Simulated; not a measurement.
Reaction (substitution at a C–C bond): `C[CH](C)[GeH]` + `[NH2][GeH2][OH]` → `C[NH][GeH2][OH]` + `C[CH2][GeH]`

Computed with an electronic-structure code on PBE0-D4/def2-TZVP structures; ΔE is electronic, products minus reactants. CBS: MP2 limit from def2 TZ/QZ plus the TZ coupled-cluster correction, frozen cores. Functionals use def2-TZVPP. B3LYP here is the variant with VWN-RPA as its local correlation; programs differ in this. For Ge outer-core shells are correlated without core-valence functions, which leaves a few kJ/mol of doubt a bond. Scalar relativity is left out up to krypton. Each species was taken in one conformer, which may not be the lowest.

CCSD(T)/CBS gives +34.6 kJ/mol.

Q: Another level gave +27.5 kJ/mol. Which?
A. B3LYP-D4/def2-TZVPP
B. MP2/def2-TZVPP
C. HF/def2-TZVPP
D. CCSD/def2-TZVPP

A: A. B3LYP-D4 27.5, CCSD/def2-TZVPP 31.7, MP2/def2-TZVPP 36.8, HF/def2-TZVPP 22.9 kJ/mol.

Largest T1 diagnostic among the species: 0.011.

The D4 term adds +3.7 kJ/mol with B3LYP and +1.8 kJ/mol with PBE0; it sums over pairs of atoms, weighted by their polarisabilities, and B3LYP, whose exchange is more repulsive, gets the larger term. In def2-TZVPP, CCSD(T) changes the Hartree–Fock value by +9.9 kJ/mol (the triples alone add +1.1 kJ/mol) and MP2 changes it by +13.9 kJ/mol.

CCSD(T)/CBS has its own doubt, a few kJ/mol and more with outer-core shells, so smaller differences from it don't rank the levels.

Wall-clock times of runs on species here (8 to 12 atoms): PBE0-D4/def2-TZVPP single point (4 runs), 0.75 to 2.8 s each; B3LYP-D4/def2-TZVPP single point (4 runs), 1.1 to 4.1 s each; PBE0-D4/def2-TZVP vibrational analysis (3 runs), 28 s to 2.4 min each; CCSD(T)/def2-TZVPP single point (4 runs), 14 s to 2.5 min each. They ran on 2 to 4 threads of various AMD EPYC and Arm Neoverse processors. The hosts were shared with other jobs. The program was a development build.
